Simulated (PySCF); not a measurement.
FRb, triplet, at the geometry of the source list (a higher spin typed on purpose: for a closed-shell molecule this is an excited state) (core potentials on Rb).

Input for PySCF:
```python
from pyscf import gto, scf

mol = gto.M(
    atom='''
Rb   -0.587300   -0.484300   -0.793300
F     0.587300    0.484300    0.793300
''',
    basis='def2-svpd',
    ecp={'Rb': 'def2-svpd'},
    charge=0,
    spin=2,
    verbose=4,
)

mf = scf.UHF(mol)
mf = mf.density_fit(auxbasis='def2-universal-jkfit')
mf.kernel()
```

What does this run give for the total energy, <S^2>, nuclear repulsion energy, number of basis functions?


```
Item                              Value
-------------------------  ------------
total energy               -123.0521 Eh
<S^2>                             2.004
nuclear repulsion energy     19.4931 Eh
number of basis functions            50
```

These values belong to the state on which the SCF converged, which isn't shown to be the lowest.
